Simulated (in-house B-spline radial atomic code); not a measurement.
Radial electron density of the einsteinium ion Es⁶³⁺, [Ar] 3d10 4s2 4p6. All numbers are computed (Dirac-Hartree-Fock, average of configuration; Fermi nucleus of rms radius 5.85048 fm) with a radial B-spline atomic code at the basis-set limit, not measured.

Columns: r (bohr), 4πr²n(r) (electrons per bohr), bar.

```
0.000202    3.916 #
0.000242    5.133 #
 0.00029    6.681 ##
0.000347    8.619 ##
0.000416    11.08 ###
0.000499    14.18 ###
0.000597    17.98 ####
0.000716    22.74 #####
0.000858    28.55 #######
 0.00103    35.69 ########
 0.00123    43.99 ##########
 0.00147    53.81 ############
 0.00177     65.7 ###############
 0.00212    78.79 ##################
 0.00254     93.2 #####################
 0.00304    108.3 #########################
 0.00364    123.6 ############################
 0.00436    137.8 ################################
 0.00522    149.6 ##################################
 0.00626    157.8 ####################################
  0.0075    160.9 #####################################
 0.00898    158.9 ####################################
  0.0108    152.4 ###################################
  0.0129    144.8 #################################
  0.0154    139.9 ################################
  0.0185    141.9 ################################
  0.0222    153.3 ###################################
  0.0266    171.1 #######################################
  0.0318    187.3 ###########################################
  0.0381    192.2 ############################################
  0.0457    180.4 #########################################
  0.0547      159 ####################################
  0.0656    144.9 #################################
  0.0786    151.3 ###################################
  0.0941    170.1 #######################################
   0.113    174.5 ########################################
   0.135    146.2 #################################
   0.162    98.44 #######################
   0.194    64.49 ###############
   0.232    53.23 ############
   0.278    45.68 ##########
   0.334    28.78 #######
     0.4    11.59 ###
   0.479    2.746 #
   0.574   0.3506 
   0.687  0.02246 
   0.823 0.0006188 
   0.986 6.194e-06
```

On this grid the curve has 3 maxima, near 0.0075, 0.0381, 0.113 bohr.

The 4p1/2 radial function P(r) = rR(r), positive near the nucleus, with its small component Q(r) (sign convention: Q ≈ (P' + κP/r)/2c):

```tsv
r (bohr)	P	Q
0.000202	0.02145	0.05715
0.00029	0.03069	0.07401
0.000416	0.04237	0.09492
0.000597	0.0577	0.1208
0.000858	0.07847	0.1527
0.00123	0.107	0.1906
0.00177	0.1478	0.2351
0.00254	0.2059	0.2839
0.00364	0.2893	0.333
0.00522	0.4079	0.3742
0.0075	0.5699	0.3938
0.0108	0.7703	0.3712
0.0154	0.9597	0.2887
0.0222	1.034	0.134
0.0318	0.7905	-0.05621
0.0457	0.05388	-0.2016
0.0656	-0.9835	-0.1956
0.0941	-1.44	-0.02958
0.135	-0.3187	0.1326
0.194	1.712	0.1177
0.278	2.254	0.006736
0.4	1.022	-0.02456
0.574	0.1495	-0.005883
0.823	0.004922	-0.0002402
```

A run of the calculation behind this took 0.61 s (wall time) on one thread (processor not recorded).
